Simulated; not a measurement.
Molecular dynamics of C2H6FNOSi

Input:

```yaml
crystal:
  periodic: [false, false, false]
  atoms:
    - { symbol: C, position_ang: [-0.853531, -0.581972, -0.552451] }
    - { symbol: C, position_ang: [-0.041659, 0.021186, 0.599204] }
    - { symbol: "N", position_ang: [0.619356, -0.857387, 1.498323] }
    - { symbol: O, position_ang: [0.077807, 1.333857, 0.779468] }
    - { symbol: Si, position_ang: [0.916648, 2.018966, -0.847785] }
    - { symbol: F, position_ang: [-0.347475, 1.558498, -1.91048] }
    - { symbol: H, position_ang: [-1.93021, -0.602348, -0.289767] }
    - { symbol: H, position_ang: [-0.517252, -1.602108, -0.810218] }
    - { symbol: H, position_ang: [-0.721023, 0.198203, -1.399694] }
    - { symbol: H, position_ang: [0.229628, -1.826002, 1.607626] }
    - { symbol: H, position_ang: [0.974446, -0.430876, 2.390768] }
    - { symbol: H, position_ang: [1.670164, 0.714783, -1.030895] }
magnetization:
  spin_polarized: true
basis:
  gaussian: { orbitals: STO-3G }
hamiltonian:
  xc: pbe
md:
  timestep: 1.0
  n_steps: 131
  ensemble: nve
  temperature: 1500.0
  initial_velocities: maxwell_boltzmann
  seed: 242622
  masses: [{ species: H, mass: 3.016 }]
```

Command:

```bash
$ dft run input.yaml --threads 1 --pin off --max-ram 2048MiB --backend cpu --events-out ev --progress --plain --runs-dir out
```

It starts from a relaxed structure.

Output, in part (one step line in 5, the closing report, with atoms numbered from 0):

```
md step     0: t =     0.00 fs  T =  1500.0 K  F+E_penalty+E_count = -16084.24950096 eV  E_kin = 1.938900 eV  conserved = -16082.31060098 eV  (28 SCF iters)
md step     5: t =     5.00 fs  T =   787.7 K  F+E_penalty+E_count = -16083.31124292 eV  E_kin = 1.018151 eV  conserved = -16082.29309166 eV  (31 SCF iters)
md step    10: t =    10.00 fs  T =   491.6 K  F+E_penalty+E_count = -16082.93627753 eV  E_kin = 0.635389 eV  conserved = -16082.30088900 eV  (32 SCF iters)
md step    15: t =    15.00 fs  T =   356.7 K  F+E_penalty+E_count = -16082.76124422 eV  E_kin = 0.461058 eV  conserved = -16082.30018656 eV  (33 SCF iters)
md step    20: t =    20.00 fs  T =   519.7 K  F+E_penalty+E_count = -16082.96464861 eV  E_kin = 0.671823 eV  conserved = -16082.29282553 eV  (32 SCF iters)
md step    25: t =    25.00 fs  T =  1151.4 K  F+E_penalty+E_count = -16083.79509007 eV  E_kin = 1.488362 eV  conserved = -16082.30672839 eV  (32 SCF iters)
md step    30: t =    30.00 fs  T =   836.2 K  F+E_penalty+E_count = -16083.37651994 eV  E_kin = 1.080897 eV  conserved = -16082.29562309 eV  (30 SCF iters)
md step    35: t =    35.00 fs  T =   673.8 K  F+E_penalty+E_count = -16083.17065900 eV  E_kin = 0.870978 eV  conserved = -16082.29968079 eV  (33 SCF iters)
md step    40: t =    40.00 fs  T =   533.3 K  F+E_penalty+E_count = -16082.98868102 eV  E_kin = 0.689314 eV  conserved = -16082.29936692 eV  (31 SCF iters)
md step    45: t =    45.00 fs  T =   631.8 K  F+E_penalty+E_count = -16083.10950944 eV  E_kin = 0.816656 eV  conserved = -16082.29285350 eV  (31 SCF iters)
md step    50: t =    50.00 fs  T =  1055.5 K  F+E_penalty+E_count = -16083.66726729 eV  E_kin = 1.364363 eV  conserved = -16082.30290463 eV  (30 SCF iters)
md step    55: t =    55.00 fs  T =   794.6 K  F+E_penalty+E_count = -16083.32380068 eV  E_kin = 1.027154 eV  conserved = -16082.29664686 eV  (33 SCF iters)
md step    60: t =    60.00 fs  T =   674.2 K  F+E_penalty+E_count = -16083.17175944 eV  E_kin = 0.871530 eV  conserved = -16082.30022964 eV  (33 SCF iters)
md step    65: t =    65.00 fs  T =   706.6 K  F+E_penalty+E_count = -16083.21608047 eV  E_kin = 0.913308 eV  conserved = -16082.30277236 eV  (32 SCF iters)
md step    70: t =    70.00 fs  T =   561.7 K  F+E_penalty+E_count = -16083.02246961 eV  E_kin = 0.725991 eV  conserved = -16082.29647827 eV  (31 SCF iters)
md step    75: t =    75.00 fs  T =   742.9 K  F+E_penalty+E_count = -16083.26338604 eV  E_kin = 0.960230 eV  conserved = -16082.30315556 eV  (32 SCF iters)
md step    80: t =    80.00 fs  T =   611.9 K  F+E_penalty+E_count = -16083.08568958 eV  E_kin = 0.790880 eV  conserved = -16082.29480952 eV  (32 SCF iters)
md step    85: t =    85.00 fs  T =   955.4 K  F+E_penalty+E_count = -16083.53775415 eV  E_kin = 1.234994 eV  conserved = -16082.30276029 eV  (29 SCF iters)
md step    90: t =    90.00 fs  T =   812.9 K  F+E_penalty+E_count = -16083.35050635 eV  E_kin = 1.050812 eV  conserved = -16082.29969422 eV  (30 SCF iters)
md step    95: t =    95.00 fs  T =   641.6 K  F+E_penalty+E_count = -16083.12440653 eV  E_kin = 0.829365 eV  conserved = -16082.29504122 eV  (29 SCF iters)
md step   100: t =   100.00 fs  T =   762.7 K  F+E_penalty+E_count = -16083.28910237 eV  E_kin = 0.985837 eV  conserved = -16082.30326515 eV  (33 SCF iters)
md step   105: t =   105.00 fs  T =   662.1 K  F+E_penalty+E_count = -16083.15397434 eV  E_kin = 0.855880 eV  conserved = -16082.29809444 eV  (56 SCF iters)
md step   110: t =   110.00 fs  T =   770.3 K  F+E_penalty+E_count = -16083.29521984 eV  E_kin = 0.995717 eV  conserved = -16082.29950251 eV  (33 SCF iters)
md step   115: t =   115.00 fs  T =   909.0 K  F+E_penalty+E_count = -16083.47790063 eV  E_kin = 1.175024 eV  conserved = -16082.30287704 eV  (32 SCF iters)
md step   120: t =   120.00 fs  T =   468.5 K  F+E_penalty+E_count = -16082.89681473 eV  E_kin = 0.605597 eV  conserved = -16082.29121737 eV  (32 SCF iters)
md step   125: t =   125.00 fs  T =   906.3 K  F+E_penalty+E_count = -16083.47978260 eV  E_kin = 1.171506 eV  conserved = -16082.30827657 eV  (32 SCF iters)
md step   130: t =   130.00 fs  T =   760.7 K  F+E_penalty+E_count = -16083.28114955 eV  E_kin = 0.983344 eV  conserved = -16082.29780577 eV  (31 SCF iters)
md step   131: t =   131.00 fs  T =   821.7 K  F+E_penalty+E_count = -16083.36267528 eV  E_kin = 1.062177 eV  conserved = -16082.30049854 eV  (30 SCF iters)
Total energy: -16083.36269943 eV, -591.0526775092 hartree
Atom 0 at    -0.838906    -0.606844    -0.512634 Å, force    -0.709853     3.270554    -2.335210 eV/Å
Atom 1 at    -0.056703     0.028317     0.597029 Å, force     2.403153    -2.464102     2.124946 eV/Å
Atom 2 at     0.638894    -0.910948     1.539424 Å, force    -0.833142     2.201706    -1.065481 eV/Å
Atom 3 at     0.127128     1.288210     0.882754 Å, force    -0.029633     1.274271    -1.538908 eV/Å
Atom 4 at     0.907474     2.028091    -0.899665 Å, force    -0.153023     1.413704     0.976977 eV/Å
Atom 5 at    -0.353596     1.571068    -1.954199 Å, force    -0.275929    -0.574888     0.088329 eV/Å
Atom 6 at    -1.861403    -0.567317    -0.141434 Å, force    -1.023437    -0.635396    -0.157569 eV/Å
Atom 7 at    -0.522591    -1.577039    -0.888861 Å, force     0.205096    -0.647306     0.247915 eV/Å
Atom 8 at    -0.840350     0.275983    -1.415287 Å, force     0.556594    -1.435978     1.432142 eV/Å
Atom 9 at     0.115941    -1.849034     1.458684 Å, force     0.458328     0.596634     1.443979 eV/Å
Atom 10 at     0.767677    -0.312648     2.471550 Å, force    -0.469291    -2.169567    -1.204949 eV/Å
Atom 11 at     1.819769     0.879098    -1.147018 Å, force    -0.128863    -0.829632    -0.012171 eV/Å
Dipole moment:    -0.263018    -0.467218     0.348090 e Å
```

The run went to its last step. The conserved energy stayed within 1.8 meV per atom of its start (net change 0.84 meV per atom), so the integration is sound. The temperature averaged 0.49 of the 1500 K drawn at the start: a run that starts near a minimum puts about half its kinetic energy into the potential. A run of 0.13 ps of so small a system gives no equilibrium averages. Limits of this set-up: minimal basis.

The same pairs are bonded in the first frame and the last. Pairs count as bonded within 1.25 times the sum of covalent radii (0.12 Å more for H–H).

Last frame:

```xyz
12
Properties=species:S:1:pos:R:3
C -0.839 -0.607 -0.513
C -0.057 0.028 0.597
N 0.639 -0.911 1.539
O 0.127 1.288 0.883
Si 0.907 2.028 -0.900
F -0.354 1.571 -1.954
H -1.861 -0.567 -0.141
H -0.523 -1.577 -0.889
H -0.840 0.276 -1.415
H 0.116 -1.849 1.459
H 0.768 -0.313 2.472
H 1.820 0.879 -1.147
```

Time of the run: 10 min on 1 CPU thread of a shared host.
